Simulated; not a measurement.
Values are calculated unless marked as measured or tabulated.
Task: All-electron atom: Cf1.5+ in [Hg] 5f(up 5, down 5) 7s2 6p(up 2.25, down 2.25) (fractional occupations, a model configuration). Code: a radial shooting solver on a logarithmic mesh with Libxc functionals. Model: scalar-relativistic Kohn-Sham, r2SCAN, spin-polarised, spherical densities, finite nucleus; meta-GGA in the generalised Kohn-Sham scheme; Fermi nuclear charge, rms radius 5.84 fm (estimated from 0.836 A^(1/3) + 0.57 fm). Some entries of the table are withheld. Estimate them.

orbital  occ.  eigenvalue (eV)  r(max) (bohr)  <r> (bohr)
1s          2              (1)       0.007210     0.01240
2s          2        -26050.42        0.04368     0.05198
2p          6        -21133.17            (2)     0.04935
3s          2        -6736.914         0.1241      0.1342
3p          6        -5387.758         0.1285      0.1400
3d         10        -4325.244         0.1055      0.1279
4s          2        -1799.069         0.2757         (3)
4p          6              (4)         0.2975      0.3136
4d         10        -951.4931            (5)      0.3245
4f         14        -535.5733         0.2582      0.3157
5s          2        -423.3489         0.5649      0.5915
5p          6              (6)         0.6302      0.6684
5d         10        -145.9839         0.7037      0.7740
6s          2         -73.9972          1.188       1.296
6p        4.5         -40.6494          1.430       1.611
5f         10         -20.6853         0.8681       1.144
7s          2         -14.6459          2.931       3.254

Result: 
(1) 1s eigenvalue (eV): -135649.9
(2) 2p r(max) (bohr): 0.03806
(3) 4s <r> (bohr): 0.2888
(4) 4p eigenvalue (eV): -1358.233
(5) 4d r(max) (bohr): 0.3001
(6) 5p eigenvalue (eV): -283.8565

The calculation behind this took 0.34 s (wall time) on one thread (processor not recorded).
